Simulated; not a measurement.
A short molecular-dynamics run on Au(CO)(SeMe) (C₂H₃AuOSe).

```yaml
crystal:
  periodic: [false, false, false]
  atoms:
    - {symbol: Au, position_ang: [0.475295, -1.031033, 1.054075]}
    - {symbol: C, position_ang: [0.443509, -1.163911, 2.985116]}
    - {symbol: O, position_ang: [0.414032, -1.215857, 4.135051]}
    - {symbol: Se, position_ang: [0.540656, -0.906583, -1.345059]}
    - {symbol: C, position_ang: [-0.348069, 0.840835, -1.645992]}
    - {symbol: H, position_ang: [-1.382643, 0.830025, -1.258815]}
    - {symbol: H, position_ang: [-0.370033, 0.984748, -2.742616]}
    - {symbol: H, position_ang: [0.227244, 1.661776, -1.181770]}
basis:
  gaussian: {orbitals: def2-SVP}
magnetization: {spin_polarized: true, initial_magnetization: 0}
hamiltonian: {xc: {name: BLYP}, dispersion: d3bj}
md: {timestep: 2 fs, n_steps: 20, ensemble: nvt_nose_hoover, temperature: 1500, initial_velocities: maxwell_boltzmann, seed: 121}
scf: {omitted_lower_state_checks: [starts]}
```

```sh
$ dft run in.yaml --threads 2 --pin off --events-out ev --progress --plain --max-ram 4352MiB
```

| step | time (fs) | potential energy (eV) | kinetic (eV) | T (K) | conserved (eV) |
| --- | --- | --- | --- | --- | --- |
| 0 | 0.0 | -73203.0651 | 1.1633 | 1500 | -73201.9017 |
| 1 | 2.0 | -73202.8440 | 0.9762 | 1259 | -73201.8678 |
| 2 | 4.0 | -73202.5915 | 0.7409 | 955 | -73201.8507 |
| 3 | 6.0 | -73202.5612 | 0.6931 | 894 | -73201.8685 |
| 4 | 8.0 | -73202.5813 | 0.7325 | 944 | -73201.8498 |
| 5 | 10.0 | -73202.7780 | 0.8915 | 1150 | -73201.8883 |
| 6 | 12.0 | -73202.7302 | 0.8583 | 1107 | -73201.8747 |
| 7 | 14.0 | -73202.5636 | 0.7087 | 914 | -73201.8589 |
| 8 | 16.0 | -73202.5001 | 0.6266 | 808 | -73201.8786 |
| 9 | 18.0 | -73202.3078 | 0.4567 | 589 | -73201.8575 |
| 10 | 20.0 | -73202.2842 | 0.4441 | 573 | -73201.8477 |
| 11 | 22.0 | -73202.5234 | 0.6448 | 831 | -73201.8878 |
| 12 | 24.0 | -73202.5266 | 0.6669 | 860 | -73201.8712 |
| 13 | 26.0 | -73202.4555 | 0.5967 | 769 | -73201.8728 |
| 14 | 28.0 | -73202.3112 | 0.4553 | 587 | -73201.8722 |
| 15 | 30.0 | -73202.1597 | 0.3348 | 432 | -73201.8431 |
| 16 | 32.0 | -73202.3443 | 0.4877 | 629 | -73201.8769 |
| 17 | 34.0 | -73202.4495 | 0.5994 | 773 | -73201.8736 |
| 18 | 36.0 | -73202.4519 | 0.6226 | 803 | -73201.8567 |
| 19 | 38.0 | -73202.5699 | 0.7229 | 932 | -73201.8789 |
| 20 | 40.0 | -73202.5202 | 0.6825 | 880 | -73201.8746 |

Velocities are drawn at the set temperature; a run this short doesn't reach equilibrium. The conserved energy moves by 0.06 eV, a sign that the time step is too long.

In the def2 sets Au takes a core potential; there is no spin–orbit coupling.

Frames (Å, forces in eV/Å):

```xyz
8
time=0.0 fs
Au    0.475   -1.031    1.054    0.004    0.009   -0.146
C     0.444   -1.164    2.985    0.000   -0.032    0.332
O     0.414   -1.216    4.135   -0.008   -0.003    0.172
Se    0.541   -0.907   -1.345    0.157   -0.275   -0.287
C    -0.348    0.841   -1.646   -0.151    0.300   -0.083
H    -1.383    0.830   -1.259    0.025    0.006   -0.002
H    -0.370    0.985   -2.743   -0.007    0.012    0.017
H     0.227    1.662   -1.182   -0.019   -0.017   -0.004
8
time=2.0 fs
Au    0.480   -1.031    1.054   -0.119   -0.107   -0.124
C     0.419   -1.197    2.978    0.099    0.104    3.191
O     0.405   -1.204    4.159   -0.029   -0.051   -2.698
Se    0.534   -0.904   -1.343    0.190   -0.237   -0.349
C    -0.363    0.839   -1.675    0.169    1.262    0.341
H    -1.418    0.829   -1.199    1.296    0.237   -1.087
H    -0.245    1.031   -2.785   -0.855   -0.418    0.638
H     0.280    1.685   -1.256   -0.752   -0.790    0.088
8
time=4.0 fs
Au    0.485   -1.032    1.054   -0.246   -0.225    0.017
C     0.395   -1.229    2.982    0.268    0.402    4.281
O     0.396   -1.192    4.177   -0.116   -0.253   -3.921
Se    0.527   -0.901   -1.341    0.196   -0.175   -0.407
C    -0.377    0.840   -1.703    1.140    1.332    0.245
H    -1.404    0.837   -1.181    1.075    0.337   -1.373
H    -0.152    1.061   -2.803   -1.469   -0.686    0.648
H     0.303    1.678   -1.326   -0.847   -0.732    0.511
8
time=6.0 fs
Au    0.491   -1.032    1.053   -0.379   -0.336    0.285
C     0.372   -1.261    2.999    0.443    0.669    3.504
O     0.386   -1.180    4.185   -0.205   -0.420   -3.416
Se    0.521   -0.898   -1.340    0.178   -0.114   -0.457
C    -0.388    0.846   -1.730    2.395    0.505   -0.144
H    -1.349    0.857   -1.215   -0.589    0.316   -0.709
H    -0.116    1.066   -2.795   -1.606   -0.681   -0.118
H     0.294    1.642   -1.377   -0.237    0.060    1.054
8
time=8.0 fs
Au    0.495   -1.033    1.053   -0.507   -0.429    0.588
C     0.350   -1.290    3.027    0.563    0.723    1.042
O     0.376   -1.170    4.185   -0.242   -0.379   -1.265
Se    0.514   -0.896   -1.339    0.127   -0.065   -0.512
C    -0.391    0.854   -1.758    3.054   -0.521   -0.049
H    -1.317    0.890   -1.277   -2.247    0.233    0.166
H    -0.141    1.044   -2.793   -1.217   -0.423   -1.236
H     0.276    1.610   -1.388    0.469    0.861    1.267
8
time=10.0 fs
Au    0.500   -1.033    1.053   -0.616   -0.499    0.825
C     0.330   -1.317    3.059    0.589    0.463   -2.361
O     0.366   -1.161    4.182   -0.198   -0.041    1.896
Se    0.508   -0.893   -1.337    0.059   -0.045   -0.585
C    -0.384    0.860   -1.785    1.360   -0.195    1.218
H    -1.370    0.932   -1.332   -0.606    0.001   -0.374
H    -0.212    1.005   -2.838   -0.693   -0.176   -1.127
H     0.276    1.610   -1.350    0.104    0.493    0.508
8
time=12.0 fs
Au    0.505   -1.034    1.053   -0.700   -0.557    0.963
C     0.311   -1.342    3.083    0.585    0.152   -4.543
O     0.355   -1.151    4.184   -0.140    0.332    3.943
Se    0.502   -0.890   -1.337   -0.011   -0.012   -0.658
C    -0.373    0.865   -1.809   -0.256    0.655    0.991
H    -1.447    0.974   -1.401    1.229   -0.308   -0.655
H    -0.310    0.960   -2.926   -0.127   -0.022    0.592
H     0.280    1.629   -1.292   -0.580   -0.238   -0.634
8
time=14.0 fs
Au    0.510   -1.035    1.053   -0.772   -0.616    1.033
C     0.295   -1.367    3.093    0.687    0.338   -3.512
O     0.343   -1.141    4.195   -0.197    0.200    2.848
Se    0.495   -0.888   -1.336   -0.069    0.064   -0.712
C    -0.363    0.873   -1.830   -1.241    0.646    0.162
H    -1.477    1.004   -1.496    1.588   -0.493   -0.207
H    -0.414    0.915   -2.991    0.627    0.201    1.596
H     0.262    1.638   -1.259   -0.624   -0.339   -1.208
8
time=16.0 fs
Au    0.514   -1.036    1.054   -0.838   -0.677    1.067
C     0.281   -1.391    3.091    0.881    1.032   -0.519
O     0.331   -1.130    4.213   -0.348   -0.442   -0.183
Se    0.489   -0.885   -1.336   -0.110    0.174   -0.733
C    -0.356    0.882   -1.850   -1.329   -0.256   -0.434
H    -1.446    1.015   -1.599    0.483   -0.491    0.647
H    -0.493    0.876   -2.995    1.270    0.391    1.154
H     0.220    1.635   -1.272   -0.009    0.271   -0.998
8
time=18.0 fs
Au    0.518   -1.037    1.054   -0.891   -0.722    1.088
C     0.270   -1.411    3.088    1.035    1.726    1.975
O     0.318   -1.121    4.230   -0.467   -1.095   -2.712
Se    0.483   -0.882   -1.336   -0.122    0.309   -0.730
C    -0.354    0.891   -1.872   -0.282   -1.434   -0.112
H    -1.396    1.008   -1.677   -1.541   -0.326    1.485
H    -0.524    0.853   -2.955    1.492    0.412   -0.639
H     0.177    1.642   -1.324    0.777    1.131   -0.354
8
time=20.0 fs
Au    0.523   -1.038    1.055   -0.912   -0.735    1.105
C     0.262   -1.426    3.091    1.077    2.077    2.967
O     0.305   -1.114    4.242   -0.492   -1.424   -3.749
Se    0.476   -0.879   -1.337   -0.071    0.435   -0.715
C    -0.353    0.895   -1.894   -0.277   -1.197    1.396
H    -1.405    0.987   -1.698   -1.209   -0.265    1.392
H    -0.497    0.846   -2.940    1.235    0.275   -2.098
H     0.164    1.693   -1.389    0.651    0.833   -0.298
8
time=22.0 fs
Au    0.527   -1.039    1.056   -0.900   -0.715    1.117
C     0.257   -1.434    3.103    1.016    1.970    2.367
O     0.289   -1.110    4.243   -0.435   -1.316   -3.196
Se    0.469   -0.876   -1.338    0.039    0.521   -0.677
C    -0.352    0.895   -1.911   -1.300   -0.052    0.853
H    -1.461    0.957   -1.666    0.868   -0.176    0.458
H    -0.423    0.849   -3.004    0.803    0.185   -0.398
H     0.177    1.775   -1.465   -0.090   -0.417   -0.524
8
time=24.0 fs
Au    0.530   -1.041    1.058   -0.870   -0.669    1.109
C     0.256   -1.436    3.123    0.908    1.365    0.225
O     0.273   -1.110    4.238   -0.347   -0.730   -1.091
Se    0.463   -0.873   -1.339    0.164    0.559   -0.616
C    -0.356    0.895   -1.926   -1.091    0.587   -0.449
H    -1.483    0.920   -1.616    1.686    0.049   -0.357
H    -0.319    0.859   -3.085    0.047    0.029    1.463
H     0.185    1.842   -1.562   -0.497   -1.189   -0.283
8
time=26.0 fs
Au    0.534   -1.042    1.059   -0.831   -0.611    1.074
C     0.257   -1.434    3.144    0.846    0.432   -2.865
O     0.256   -1.111    4.229   -0.312    0.176    1.979
Se    0.456   -0.869   -1.341    0.290    0.543   -0.529
C    -0.364    0.897   -1.942    0.186    0.428   -1.072
H    -1.441    0.885   -1.580    0.910    0.256   -0.666
H    -0.212    0.870   -3.109   -0.737   -0.224    1.726
H     0.175    1.863   -1.669   -0.351   -1.000    0.353
8
time=28.0 fs
Au    0.537   -1.044    1.061   -0.794   -0.562    1.028
C     0.262   -1.430    3.156    0.879   -0.172   -4.834
O     0.238   -1.112    4.226   -0.371    0.759    3.928
Se    0.450   -0.866   -1.343    0.411    0.484   -0.409
C    -0.370    0.901   -1.962    2.000   -0.382   -0.966
H    -1.364    0.859   -1.569   -1.237    0.307   -0.291
H    -0.133    0.873   -3.067   -1.160   -0.526    0.430
H     0.151    1.846   -1.764    0.272    0.093    1.113
8
time=30.0 fs
Au    0.541   -1.046    1.063   -0.770   -0.537    0.990
C     0.269   -1.427    3.152    0.877    0.172   -3.679
O     0.220   -1.111    4.232   -0.386    0.408    2.743
Se    0.444   -0.861   -1.345    0.505    0.400   -0.276
C    -0.371    0.903   -1.985    1.976   -0.911    0.895
H    -1.334    0.845   -1.570   -1.985    0.306   -0.172
H    -0.099    0.855   -3.009   -0.925   -0.770   -2.009
H     0.138    1.833   -1.816    0.707    0.932    1.507
8
time=32.0 fs
Au    0.544   -1.048    1.065   -0.762   -0.522    0.949
C     0.279   -1.423    3.136    0.695    1.051   -0.596
O     0.200   -1.110    4.244   -0.212   -0.474   -0.366
Se    0.438   -0.857   -1.347    0.536    0.314   -0.163
C    -0.365    0.902   -2.005    0.517   -0.278    1.921
H    -1.380    0.843   -1.577   -0.130    0.425   -0.902
H    -0.100    0.808   -3.027   -0.843   -0.565   -1.923
H     0.151    1.855   -1.810    0.200    0.049    1.078
8
time=34.0 fs
Au    0.547   -1.050    1.067   -0.757   -0.488    0.890
C     0.291   -1.416    3.119    0.396    1.706    2.017
O     0.180   -1.109    4.256    0.074   -1.145   -2.979
Se    0.432   -0.853   -1.349    0.494    0.243   -0.091
C    -0.357    0.901   -2.019    0.073    0.129    0.303
H    -1.432    0.857   -1.618    1.082    0.418   -1.087
H    -0.133    0.739   -3.119   -0.977    0.186    0.684
H     0.172    1.879   -1.763   -0.385   -1.050    0.263
8
time=36.0 fs
Au    0.550   -1.052    1.070   -0.745   -0.415    0.814
C     0.305   -1.403    3.108    0.124    1.881    3.176
O     0.159   -1.111    4.260    0.324   -1.358   -4.126
Se    0.427   -0.848   -1.351    0.411    0.152   -0.051
C    -0.349    0.899   -2.032   -0.197   -0.178   -0.759
H    -1.442    0.888   -1.702    1.010    0.268   -0.611
H    -0.204    0.677   -3.186   -0.514    0.790    1.891
H     0.179    1.863   -1.706   -0.413   -1.141   -0.334
8
time=38.0 fs
Au    0.553   -1.054    1.072   -0.728   -0.304    0.739
C     0.319   -1.384    3.107    0.008    1.620    2.779
O     0.140   -1.116    4.255    0.410   -1.153   -3.723
Se    0.422   -0.843   -1.354    0.308    0.006   -0.030
C    -0.342    0.897   -2.047   -0.208   -1.008   -0.926
H    -1.413    0.928   -1.809   -0.216    0.100    0.256
H    -0.295    0.646   -3.179    0.296    0.950    1.373
H     0.170    1.803   -1.661    0.130   -0.210   -0.467
8
time=40.0 fs
Au    0.555   -1.056    1.075   -0.709   -0.162    0.675
C     0.333   -1.360    3.115    0.178    1.028    0.861
O     0.121   -1.124    4.240    0.204   -0.634   -1.812
Se    0.416   -0.838   -1.356    0.208   -0.198   -0.035
C    -0.335    0.892   -2.066   -0.482   -1.545    0.555
H    -1.392    0.973   -1.907   -1.246    0.038    1.009
H    -0.375    0.650   -3.121    1.054    0.514   -0.985
H     0.166    1.735   -1.634    0.794    0.960   -0.268
```

Run time 97 s (2 threads of Arm Neoverse V1 on a shared host).
